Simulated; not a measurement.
Initial-state core-level shifts of neutral americium when its valence configuration changes from [Rn] 5f7 7s2. All-electron calculation, scalar-relativistic Kohn-Sham, BLYP, spin-polarised, spherical densities, finite nucleus; open shells are filled with parallel spins first (spin-orbit coupling, left out, can overturn this in heavy ions); Fermi nuclear charge, rms radius 5.9048 fm. Program: a radial shooting solver on a logarithmic mesh with Libxc functionals. Shifts are changes of the shell-averaged eigenvalues in eV (positive: less bound); the change of the density at the nucleus, which sets a Mossbauer isomer shift, is in e/bohr^3, on a base of 8.757e+06.

valence               2s       5s       5p      6s  density at nucleus
5f7 7s1 7p1       -1.454   -1.451   -1.451  -1.458              -138.1
5f6 6d1 7s2       -4.805   -4.988   -4.896  -3.302              +146.0
5f5 6d2 7s2       -9.921  -10.264  -10.044  -6.489              +303.2
5f6 7s2 7p1       -7.471   -7.629   -7.545  -6.046              +214.2
5f6.5 7s2 7p0.5   -3.631   -3.714   -3.678  -3.001              +102.8
5f4 6d3 7s2      -15.333  -15.794  -15.411  -9.606              +469.0
5f7 6d1 7s1       +0.592   +0.585   +0.596  +0.755              -154.7
5f6.5 6d0.5 7s2   -2.364   -2.457   -2.416  -1.672               +71.4

Run times: 9 timed runs behind this took 0.44 to 0.5 s of wall time each (median 0.48 s), on one thread (processor not recorded).
